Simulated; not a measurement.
Reactions of `OC=N[SiH2]Cl`.

Program: an electronic-structure code. Geometries: PBE0-D4/def2-TZVP. ΔE: electronic, gas phase. CBS: MP2 limit from def2 TZ/QZ plus the TZ coupled-cluster correction, frozen cores. This one scheme is used for every species. Double bonds are as drawn, so ΔE can hold a change between cis and trans. DFT in def2-TZVPP. B3LYP here is the variant with VWN-RPA as its local correlation; programs differ in this. For Br outer-core shells are correlated without core-valence functions, which leaves a few kJ/mol of doubt a bond. Scalar relativity is left out up to krypton. One conformer a species, not always the lowest.

| reaction | CCSD(T)/CBS(def2) (kJ/mol) |
| --- | --- |
| `O/C=N/[SiH2]Cl` + CH₄ → `C/C=N\[SiH2]Cl` + H₂O | 37 |
| `O/C=N/[SiH2]Cl` → `N[Si]1(Cl)CO1` | -34 |
| `O/C=N/[SiH2]Cl` + `C[SiH](S)CF` → `C[SiH](S)[SiH2]Cl` + `O/C=N/CF` | 81 |
| `O/C=N/[SiH2]Cl` → `N=CO` + `[SiH]Cl` | 260 |
| `O/C=N/[SiH2]Cl` → `Cl[SiH]1NCO1` | ? |
| `O/C=N/[SiH2]Cl` + `BN[SiH2][SiH3]` → `[SiH3][SiH2]N[SiH2]Cl` + `BN=CO` | ? |
| `O/C=N/[SiH2]Cl` + `BNC` → `BN(C)[SiH2]Cl` + `N=CO` | 14 |
| `O/C=N/[SiH2]Cl` + `C=CCN[SiH3]` → `C=CCN[SiH2]Cl` + `O/C=N/[SiH3]` | -6 |
| `O/C=N/[SiH2]Cl` + `N[SiH2]F` → `F[SiH2]N[SiH2]Cl` + `N=CO` | -3 |
| `O/C=N/[SiH2]Cl` + HBr → `Cl[SiH2]Br` + `N=CO` | ? |

(1) Fill in the missing values. (Best estimate.)

Largest T1 diagnostic: 0.015, for `BN=CO`.

## Answers

(1) The calculation gave: `O/C=N/[SiH2]Cl` → `Cl[SiH]1NCO1`: -54.9 kJ/mol; `O/C=N/[SiH2]Cl` + `BN[SiH2][SiH3]` → `[SiH3][SiH2]N[SiH2]Cl` + `BN=CO`: +26.1 kJ/mol; `O/C=N/[SiH2]Cl` + HBr → `Cl[SiH2]Br` + `N=CO`: -29.3 kJ/mol.

Wall-clock times of runs on species here (2 to 14 atoms): PBE0-D4/def2-TZVPP single point (23 runs), 0.2 to 17 s each on 2 to 4 threads, plus one NVIDIA H100 GPU for one of the runs; PBE0-D4/def2-TZVP vibrational analysis (17 runs), 0.8 s to 6.3 min each on 2 to 4 threads. They ran on various AMD EPYC, Arm Neoverse and Intel Xeon processors (where recorded). Some hosts and some GPUs were shared, so the times are rough. The program was a development build.
